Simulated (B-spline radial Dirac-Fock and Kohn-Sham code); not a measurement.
## Ionisation of each subshell: Fm⁵²⁺

System: Fm⁵²⁺, configuration [Kr] 4d10 4f2; nuclear rms radius 5.8852 fm (A = 257).

Level of theory: ΔSCF Dirac-Fock with Breit, self-energy and vacuum polarisation, finite nucleus, configuration average; a B-spline atomic structure program. Electron correlation is not included. Energies are counted from the vacuum level.

All terms are in eV, carry their sign (relaxation lowers the binding energy) and add up to the binding energy; ⟨r⟩ is the mean radius of the orbital in the initial state.

```
subshell  −ε (Koopmans)  relaxation    Breit      QED  binding energy  ⟨r⟩ (bohr)
      1s       145596.3      -81.15  -646.20  -346.27        144522.7       0.012
      2s        30363.5      -36.37   -85.61   -60.70         30180.8       0.049
   2p1/2        29429.5      -42.75  -141.01    -7.53         29238.2       0.040
   2p3/2        23577.0      -34.96   -70.73    -8.57         23462.7       0.051
      3s         9807.2      -11.98   -18.73   -14.43          9762.1       0.129
   3p1/2         9384.4      -13.40   -30.48    -2.27          9338.3       0.120
   3p3/2         7972.6      -10.57   -14.82    -2.49          7944.7       0.140
   3d3/2         7328.9      -13.38   -13.33     0.86          7303.1       0.120
   3d5/2         7059.1      -12.41    -9.14     0.23          7037.7       0.125
      4s         4270.9       -2.23    -5.79    -4.48          4258.4       0.266
   4p1/2         4074.7       -2.43    -9.18    -0.67          4062.4       0.261
   4p3/2         3632.4       -1.82    -4.30    -0.79          3625.5       0.292
   4d3/2         3328.0       -2.11    -3.72     0.24          3322.4       0.280
   4d5/2         3244.3       -1.89    -2.46     0.05          3240.0       0.289
      4f         2889.6       -2.38    -0.76     0.21          2886.7       0.265
```

For the deepest level, K (1s), the Breit terms make up -0.447 % of the binding energy, QED -0.240 % and orbital relaxation -0.056 %.

Spin-orbit splittings: 2p 5775.5 eV, 3p 1393.6 eV, 3d 265.3 eV, 4p 436.9 eV, 4d 82.46 eV.

Going to the tabulated ground configuration of the next ion removes an electron from N6,7 (4f), computed at 2886.7 eV. NIST lists 2850 ± 150 eV as the ionisation energy of this species (theoretical), -36.66 eV from the computed value, within the stated uncertainty.
